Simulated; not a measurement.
Compare A (`C[CH]1C[O][SbH]1`) with its isomer B (`[CH3][SbH][C](C)=O`).

Gas-phase electronic energies from the program, PBE0-D4/def2-TZVP geometries. CCSD(T)/CBS adds triple-zeta CCSD(T) − MP2 to the extrapolated MP2 energy (def2 sets, frozen cores). Functionals use def2-TZVPP. B3LYP here is the variant with VWN-RPA as its local correlation; programs differ in this. def2 core potentials past Kr. For Sb outer-core shells are correlated without core-valence functions, which leaves a few kJ/mol of doubt a bond. Each species was taken in one conformer, which may not be the lowest.

Q: Which is lower in electronic energy at CCSD(T)/CBS, and by how much? (Estimate.)

A: The calculation gave: B, by 15.3 kJ/mol.

Q: Give E(B) − E(A) in kJ/mol with HF/def2-TZVPP, B2PLYP, r2SCAN-D4, CCSD/def2-TZVPP, PBE0-D4, CCSD(T)/def2-TZVPP, B3LYP-D4. (An estimate is asked.)

A: The calculation gave: HF/def2-TZVPP -38.3, B2PLYP -31.1, r2SCAN-D4 -30.7, CCSD/def2-TZVPP -20.2, PBE0-D4 -20.8, CCSD(T)/def2-TZVPP -21.6, B3LYP-D4 -35.8. None reverses the order clearly.

Largest T1 diagnostic: 0.015.

The D4 term adds +4.1 kJ/mol with B3LYP and +2.0 kJ/mol with PBE0; it sums over pairs of atoms, weighted by their polarisabilities, and B3LYP, whose exchange is more repulsive, gets the larger term. In def2-TZVPP, CCSD(T) changes the Hartree–Fock value by +16.6 kJ/mol (the triples alone add −1.4 kJ/mol) and MP2 changes it by +23.5 kJ/mol.

Wall times of runs on species here (12 atoms): PBE0-D4/def2-TZVPP single point (2 runs), 2.1 to 5.5 s each; r2SCAN-D4/def2-TZVPP single point (2 runs), 3.1 to 7.5 s each; B3LYP-D4/def2-TZVPP single point (2 runs), 3.7 to 8 s each; PBE0-D4/def2-TZVP relaxation (2 runs), 31 to 71 s each; CCSD(T)/def2-TZVPP single point (2 runs), 1.7 to 7.9 min each. They ran on 4 threads of Arm Neoverse V1 or Intel Xeon 6975P-C. The hosts were shared, and the program was a development build.
